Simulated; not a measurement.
Program: an electronic-structure code.

input.yaml

```yaml
crystal:
  periodic: [false, false, false]
  atoms:
    - { symbol: Ge, position_ang: [0.0, 0.0, 0.0] }
    - { symbol: F, position_ang: [0.0, 0.0, 2.03] }
    - { symbol: F, position_ang: [1.5842, 0.0, -0.5594] }
    - { symbol: H, position_ang: [-0.73, 1.2648, -0.5162] }
    - { symbol: F, position_ang: [-0.7913, -1.3709, -0.5594] }
    - { symbol: Br, position_ang: [-2.5623, 0.0, 0.8514] }
    - { symbol: H, position_ang: [-1.1858, 0.0, 1.9769] }
basis:
  gaussian: { orbitals: def2-SVP }
hamiltonian:
  xc: b3lyp
neb:
  order_check: false
  images: 5
  f_tol: 0.05
  max_iterations: 60
  final_atoms:
    - { symbol: Ge, position_ang: [0.0, 0.0, 0.0] }
    - { symbol: F, position_ang: [0.0, 0.0, 2.03] }
    - { symbol: F, position_ang: [1.5842, 0.0, -0.5594] }
    - { symbol: H, position_ang: [-0.73, 1.2648, -0.5162] }
    - { symbol: F, position_ang: [-0.7913, -1.3709, -0.5594] }
    - { symbol: Br, position_ang: [-2.5623, 0.0, 0.8514] }
    - { symbol: H, position_ang: [-1.1858, 0.0, 1.9769] }
  initial_path:
    images:
      - { positions_ang: [[0.0, 0.0, 0.0], [0.0, 0.0, 2.03], [1.5842, 0.0, -0.5594], [-0.73, 1.2648, -0.5162], [-0.7913, -1.3709, -0.5594], [-2.5623, 0.0, 0.8514], [-1.1858, 0.0, 1.9769]] }
      - { positions_ang: [[0.0, 0.0, 0.0], [0.0, 0.0, 2.03], [1.5842, 0.0, -0.5594], [-0.73, 1.2648, -0.5162], [-0.7913, -1.3709, -0.5594], [-2.5623, 0.0, 0.8514], [-1.1858, 0.0, 1.9769]] }
      - { positions_ang: [[0.0, 0.0, 0.0], [0.0, 0.0, 2.03], [1.5842, 0.0, -0.5594], [-0.73, 1.2648, -0.5162], [-0.7913, -1.3709, -0.5594], [-2.5623, 0.0, 0.8514], [-1.1858, 0.0, 1.9769]] }
      - { positions_ang: [[0.0, 0.0, 0.0], [0.0, 0.0, 2.03], [1.5842, 0.0, -0.5594], [-0.73, 1.2648, -0.5162], [-0.7913, -1.3709, -0.5594], [-2.5623, 0.0, 0.8514], [-1.1858, 0.0, 1.9769]] }
      - { positions_ang: [[0.0, 0.0, 0.0], [0.0, 0.0, 2.03], [1.5842, 0.0, -0.5594], [-0.73, 1.2648, -0.5162], [-0.7913, -1.3709, -0.5594], [-2.5623, 0.0, 0.8514], [-1.1858, 0.0, 1.9769]] }
      - { positions_ang: [[0.0, 0.0, 0.0], [0.0, 0.0, 2.03], [1.5842, 0.0, -0.5594], [-0.73, 1.2648, -0.5162], [-0.7913, -1.3709, -0.5594], [-2.5623, 0.0, 0.8514], [-1.1858, 0.0, 1.9769]] }
      - { positions_ang: [[0.0, 0.0, 0.0], [0.0, 0.0, 2.03], [1.5842, 0.0, -0.5594], [-0.73, 1.2648, -0.5162], [-0.7913, -1.3709, -0.5594], [-2.5623, 0.0, 0.8514], [-1.1858, 0.0, 1.9769]] }
```

Command:

```bash
$ dft run input.yaml --threads 4 --pin off --max-ram 5120MiB --backend cpu --events-out ev --progress --plain --runs-dir out
```

What happens?

The program refused the input.

```
Error: invalid value for `neb.final_atoms`: is identical to crystal.atoms — the two endpoints must differ for a path to exist
```
